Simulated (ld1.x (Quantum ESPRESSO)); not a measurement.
# LDA (PZ) ultrasoft dataset for Kr, scalar-relativistic all-electron reference.

ld1.x (Quantum ESPRESSO) 7.5 input, shortened:

```
&input
   title='Kr', zed=36., rel=1, dft='PZ', iswitch=3,
   config='[Ar] 3d10 4s2 4p6'
 /
 &inputp
   pseudotype=3, tm=.true., lloc=-1, rcloc=0.95,
   nlcc=.true., rcore=0.50,
   which_augfun='PSQ', rmatch_augfun_nc=.true.
 /
6
4S  1  0   2.00   0.00  1.35  1.55  0.0
4S  1  0   0.00  -0.95  1.35  1.55  0.0
4P  2  1   6.00   0.00  1.15  1.40  0.0
4P  2  1   0.00   0.15  1.15  1.40  0.0
3D  3  2  10.00   0.00  0.85  1.00  0.0
3D  3  2   0.00  -4.50  0.85  1.00  0.0
 &test
   configts(1)='3d10 4s2 4p6'
 /
```

(1) Does this generation succeed?

## Answers

(1) No. ld1.x (Quantum ESPRESSO) 7.5 stopped with "compute_chi: chi too large beyond r_c": the function χ = (ε − T − V_loc)φ does not vanish beyond the cutoff radius.

Time and hardware: the run behind this lasted 0.1 s of wall time on one thread (processor not recorded).
